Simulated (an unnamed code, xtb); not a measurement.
One start relaxed at several levels (xtb for GFN2-xTB, else the unnamed code in def2-TZVP; the unnamed code runs unrestricted): LiO4, start arrangement: square pyramid, atoms in the order O-O-Li-O-O.

```xyz
5

O     -0.1271     0.6688    -0.9009
O     -1.1200     0.0451     0.1367
Li    -0.0103    -0.9601     0.5943
O      0.9826    -0.3364    -0.4432
O      0.2748     0.5825     0.6132
```
Charge 0, spin multiplicity 2.

Bonds are judged by distance (1.2 times the sum of covalent radii, 1.32 for bridging hydrogen, 1.5 where pieces are held stiffly; atoms across a flat four-ring of two O, N, S or halogen bridges, and doubly bridged s-block atoms, are not joined).

The multiplicity alone is fixed; the levels may sit in different spatial states.

```
level                first stationary point  lowering from it (kcal/mol)                                                  final structure  point group  Li–O bonds (Å)   O–O bonds (Å)  lowest mode (cm⁻¹)  rough cost (core-s, shared machine)
-------------------  ----------------------  ---------------------------  ---------------------------------------------------------------  -----------  --------------  --------------  ------------------  -----------------------------------
GFN2-xTB                            minimum                          0.0  planar, 5 bonds (1 Li with 2 neighbours, 4 O with 2 neighbours)          C2v  1.742 to 1.743  1.298 to 1.445                 174                                    -
B3LYP (VWN5)-D3(BJ)                 minimum                          0.0                                                       (withheld)          C2v      (withheld)      (withheld)                  42                                  500
```

Question: Estimate the withheld B3LYP (VWN5)-D3(BJ) entries.

Answer: 
- B3LYP (VWN5)-D3(BJ), final structure: planar, 6 bonds (1 Li with 4 neighbours, 4 O with 2 neighbours)
- B3LYP (VWN5)-D3(BJ), Li–O bonds (Å): 1.845 to 1.973
- B3LYP (VWN5)-D3(BJ), O–O bonds (Å): 1.252 to 1.291

The multiplicity was held at 2; other spin states were not compared, and one may lie lower.
GFN2-xTB: This xTB method has no spin polarisation; the multiplicity only sets the occupations.
B3LYP (VWN5)-D3(BJ): <S²> is 1.77 against 0.75 for a pure state, so the energy is that of a mixture of spin states.
